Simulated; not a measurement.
C9H24AlN⁺, that is Al(NMe3)Et3 with one electron fewer. The state is a doublet with charge 1. Geometry PBE-D4/def2-SVP; atoms count from 1.

| atom | x (Å) | y (Å) | z (Å) |
| --- | --- | --- | --- |
| Al1 | 0.198 | -0.087 | 0.218 |
| N2 | -0.997 | 1.031 | -1.027 |
| C3 | -0.267 | 1.496 | -2.240 |
| C4 | -2.163 | 0.195 | -1.439 |
| C5 | -1.483 | 2.210 | -0.252 |
| H6 | -0.949 | 2.070 | -2.902 |
| H7 | 0.126 | 0.627 | -2.800 |
| H8 | 0.576 | 2.149 | -1.948 |
| H9 | -1.818 | -0.649 | -2.065 |
| H10 | -2.679 | -0.199 | -0.543 |
| H11 | -2.881 | 0.802 | -2.030 |
| H12 | -2.051 | 1.868 | 0.633 |
| H13 | -0.624 | 2.822 | 0.085 |
| H14 | -2.141 | 2.842 | -0.885 |
| C15 | 0.652 | -1.806 | -0.861 |
| C16 | 1.707 | -2.697 | -0.261 |
| H17 | 0.835 | -1.523 | -1.917 |
| H18 | -0.386 | -2.201 | -0.731 |
| H19 | 1.685 | -3.700 | -0.749 |
| H20 | 2.731 | -2.303 | -0.419 |
| H21 | 1.555 | -2.880 | 0.823 |
| C22 | -0.619 | -0.286 | 1.992 |
| C23 | -2.060 | -0.814 | 2.124 |
| H24 | -0.513 | 0.677 | 2.544 |
| H25 | 0.073 | -0.976 | 2.533 |
| H26 | -2.340 | -0.994 | 3.182 |
| H27 | -2.812 | -0.099 | 1.725 |
| H28 | -2.209 | -1.775 | 1.588 |
| C29 | 2.088 | 0.785 | 0.139 |
| C30 | 2.938 | 0.320 | 1.294 |
| H31 | 1.711 | 1.829 | 0.251 |
| H32 | 2.537 | 0.642 | -0.862 |
| H33 | 3.891 | 0.900 | 1.318 |
| H34 | 2.452 | 0.467 | 2.279 |
| H35 | 3.240 | -0.743 | 1.203 |

Estimate the Mulliken populations of the heavy atoms from the PBE0/def2-SVP orbitals of the program.


| atom | charge (e) | spin (α − β) |
| --- | --- | --- |
| Al1 | 0.60 | 0.07 |
| N2 | -0.59 | 0.00 |
| C3 | 0.04 | 0.00 |
| C4 | 0.01 | 0.00 |
| C5 | 0.02 | 0.00 |
| C15 | -0.35 | 0.43 |
| C16 | -0.09 | -0.02 |
| C22 | -0.41 | -0.01 |
| C23 | -0.10 | 0.00 |
| C29 | -0.35 | 0.42 |
| C30 | -0.09 | -0.02 |
Mulliken values and Mayer orders depend strongly on the basis.

Where does the spin sit?

Summed by element: Al 0.07, N 0.00, C 0.81, H 0.13, of 1 unpaired in all. Largest on single atoms: C15 0.43, C29 0.42, Al1 0.07.

And the Mayer bond orders between bonded heavy atoms (over 0.3)?

Al1–N2 0.47 (2.06 Å); Al1–C15 0.71 (2.08 Å); Al1–C22 1.00 (1.96 Å); Al1–C29 0.70 (2.08 Å); N2–C3 0.90 (1.49 Å); N2–C4 0.90 (1.49 Å); N2–C5 0.90 (1.49 Å); C15–C16 1.10 (1.51 Å); C22–C23 1.06 (1.54 Å); C29–C30 1.09 (1.51 Å).
